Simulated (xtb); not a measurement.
xtb input (GFN2-xTB):

```bash
xtb mol.xyz --gfn 2 --ohess tight --chrg -1 --uhf 0
```
mol.xyz:
```
11

C     -2.81119392    -0.84965214     0.19079767
C     -1.33146364    -0.57084492     0.10192474
C     -0.35912373    -1.71359095     0.27506377
C      0.93244249    -1.24182276     0.22164602
Se     1.01844821     0.76206661    -0.10509249
C     -0.81587281     0.62306239    -0.07827903
H     -3.35673284     0.04105917     0.05754042
H     -3.10835247    -1.28637668     1.15145518
H     -3.09815183    -1.55365296    -0.56512464
H      1.87998307    -1.75488620     0.29792890
H     -1.37630877     1.55798813    -0.25246967
```

Output:

```
           -------------------------------------------------
          |                Calculation Setup                |
           -------------------------------------------------

           -------------------------------------------------
          |                 G F N 2 - x T B                 |
           -------------------------------------------------

        Reference                      10.1021/acs.jctc.8b01176
      * Hamiltonian:
        H0-scaling (s, p, d)           1.850000    2.230000    2.230000
        zeta-weighting                 0.500000
      * Dispersion:
        s8                             2.700000
        a1                             0.520000
        a2                             5.000000
        s9                             5.000000
      * Repulsion:
        kExp                           1.500000    1.000000
        rExp                           1.000000
      * Coulomb:
        alpha                          2.000000
        third order                    shell-resolved
        anisotropic                    true
        a3                             3.000000
        a5                             4.000000
        cn-shift                       1.200000
        cn-exp                         4.000000
        max-rad                        5.000000

          ...................................................
          :                      SETUP                      :
          :.................................................:
          :  # basis functions                  35          :
          :  # atomic orbitals                  34          :
          :  # shells                           18          :
          :  # electrons                        32          :
          :  max. iterations                   250          :
          :  Hamiltonian                  GFN2-xTB          :
          :  restarted?                      false          :
          :  GBSA solvation                  false          :
          :  PC potential                    false          :
          :  electronic temp.          300.0000000     K    :
          :  accuracy                    1.0000000          :
          :  -> integral cutoff          0.2500000E+02      :
          :  -> integral neglect         0.1000000E-07      :
          :  -> SCF convergence          0.1000000E-05 Eh   :
          :  -> wf. convergence          0.1000000E-03 e    :
          :  Broyden damping             0.4000000          :
          :  net charge                         -1          :
          :  unpaired electrons                  0          :
          ...................................................

 iter      E             dE          RMSdq      gap      omega  full diag
   1    -16.6730916 -0.166731E+02  0.595E+00    2.98       0.0  T
   2    -16.7325731 -0.594815E-01  0.418E+00    2.12       1.0  T
   3    -16.7301008  0.247227E-02  0.211E+00    2.90       1.0  T
   4    -16.7076116  0.224892E-01  0.201E+00    2.23       1.0  T
   5    -16.7510796 -0.434680E-01  0.391E-01    2.56       1.0  T
   6    -16.7516371 -0.557545E-03  0.254E-01    2.57       1.0  T
[...]
     1   6 C        9   1 H                                       1.0927976
     4   6 C       10   1 H                                       1.0494268 (min)
     6   6 C       11   1 H                                       1.0863105

 * 3 distinct bonds (by element types)

   Z      Z             #   av. dist./Å        max./Å        min./Å
   1 H    6 C           5     1.0821120     1.0927976     1.0494268
   6 C    6 C           2     1.2725902     1.3424404     1.2027399
   6 C   34 Se          1     1.8607818     1.8607818     1.8607818

           -------------------------------------------------
          |               Frequency Printout                |
           -------------------------------------------------
 projected vibrational frequencies (cm⁻¹)
eigval :       -0.00    -0.00     0.00     0.00     0.00     0.00
eigval :       94.99   109.62   192.27   223.04   225.76   319.23
eigval :      442.58   489.31   601.68   645.99   698.07   795.48
eigval :      851.52  1018.87  1028.41  1167.35  1298.74  1393.37
eigval :     1491.52  1500.32  1593.25  2236.21  2950.17  2970.09
eigval :     2972.22  3010.86  3379.17
 reduced masses (amu)
   1: 63.57   2: 37.98   3: 36.04   4: 26.66   5: 42.85   6: 16.00   7: 25.50   8:  1.92
   9: 12.66  10: 13.05  11: 10.58  12: 26.45  13:  8.83  14: 12.07  15:  4.65  16:  5.68
  17: 12.82  18:  3.23  19: 10.80  20:  4.68  21:  4.11  22:  7.49  23:  6.04  24:  3.11
  25:  1.60  26:  1.98  27: 11.31  28: 11.12  29:  1.93  30:  1.57  31:  1.76  32:  1.64
  33:  2.47
 IR intensities (km·mol⁻¹)
   1:  8.77   2:  4.36   3:  3.49   4:  4.33   5:  6.57   6:  0.17   7:  0.33   8:  0.02
   9:  1.39  10:  0.49  11:  0.30  12:  2.19  13: 14.83  14:  2.46  15:  4.84  16: 13.62
  17: 10.56  18:  1.51  19: 24.22  20: 55.58  21:  3.07  22: 43.25  23: 49.69  24:  8.93
  25:  0.40  26:  9.12  27:183.23  28: 69.65  29: 67.86  30:109.23  31: 71.00  32: 68.16
  33:  3.34
 Raman intensities (Ä⁴*amu⁻¹)
   1:  0.00   2:  0.00   3:  0.00   4:  0.00   5:  0.00   6:  0.00   7:  0.00   8:  0.00
   9:  0.00  10:  0.00  11:  0.00  12:  0.00  13:  0.00  14:  0.00  15:  0.00  16:  0.00
  17:  0.00  18:  0.00  19:  0.00  20:  0.00  21:  0.00  22:  0.00  23:  0.00  24:  0.00
  25:  0.00  26:  0.00  27:  0.00  28:  0.00  29:  0.00  30:  0.00  31:  0.00  32:  0.00
  33:  0.00
 output can be read by thermo (or use thermo option).
 writing <g98.out> molden fake output.
 recommended (thermochemical) frequency scaling factor: 1.0
           -------------------------------------------------
          |             Thermodynamic Functions             |
           -------------------------------------------------

cs  symmetry found (for desy threshold:  0.10E+00) used in thermo

          ...................................................
          :                      SETUP                      :
          :.................................................:
          :  # frequencies                          27      :
          :  # imaginary freq.                       0      :
          :  linear?                             false      :
          :  only rotor calc.                    false      :
Note: The following floating-point exceptions are signalling: IEEE_UNDERFLOW_FLAG IEEE_DENORMAL
normal termination of xtb
          :  symmetry                               cs      :
          :  rotational number                       1      :
          :  scaling factor                  1.0000000      :
          :  rotor cutoff                   50.0000000 cm⁻¹ :
          :  imag. cutoff                  -20.0000000 cm⁻¹ :
          :.................................................:

    mode    ω/cm⁻¹     T·S(HO)/kcal·mol⁻¹    T·S(FR)/kcal·mol⁻¹   T·S(vib)
   ------------------------------------------------------------------------
       1     94.99    -1.05980 ( 92.87%)    -0.86628 (  7.13%)    -1.04600
       2    109.62    -0.97662 ( 95.85%)    -0.82386 (  4.15%)    -0.97028
       3    192.27    -0.65765 ( 99.54%)    -0.65746 (  0.46%)    -0.65765
       4    223.04    -0.57669 ( 99.75%)    -0.61350 (  0.25%)    -0.57678
       5    225.76    -0.57018 ( 99.76%)    -0.60991 (  0.24%)    -0.57027
   ------------------------------------------------------------------------

   temp. (K)  partition function   enthalpy   heat capacity  entropy
                                   cal/mol     cal/K/mol   cal/K/mol   J/K/mol
 298.15  VIB   48.6                 2919.002     18.950     17.443
         ROT  0.372E+06              888.752      2.981     28.469
         INT  0.181E+08             3807.754     21.931     45.912
         TR   0.167E+28             1481.254      4.968     40.788
         TOT                        5289.0084    26.8987    86.6992   362.7494

       T/K    H(0)-H(T)+PV         H(T)/Eh          T*S/Eh         G(T)/Eh
   ------------------------------------------------------------------------
    298.15    0.842857E-02    0.852030E-01    0.411936E-01    0.440095E-01
   ------------------------------------------------------------------------

         :::::::::::::::::::::::::::::::::::::::::::::::::::::
         ::                  THERMODYNAMIC                  ::
         :::::::::::::::::::::::::::::::::::::::::::::::::::::
         :: total free energy         -16.536140976000 Eh   ::
         ::.................................................::
         :: total energy              -16.580150433045 Eh   ::
         :: zero point energy           0.076774472290 Eh   ::
         :: G(RRHO) w/o ZPVE           -0.032765015244 Eh   ::
         :: G(RRHO) contrib.            0.044009457045 Eh   ::
         :::::::::::::::::::::::::::::::::::::::::::::::::::::

optimized geometry written to: xtbopt.xyz

           -------------------------------------------------
          | TOTAL ENERGY              -16.580150433045 Eh   |
          | TOTAL ENTHALPY            -16.494947389381 Eh   |
          | TOTAL FREE ENERGY         -16.536140976000 Eh   |
          | GRADIENT NORM               0.000486277618 Eh/α |
          | HOMO-LUMO GAP               2.856718363969 eV   |
           -------------------------------------------------

------------------------------------------------------------------------
------------------------------------------------------------------------
 total:
 SCF:
 ANC optimizer:
 analytical hessian:
```

It need not be the lowest isomer of its formula. Whether it binds its extra electron was not tested at this geometry.
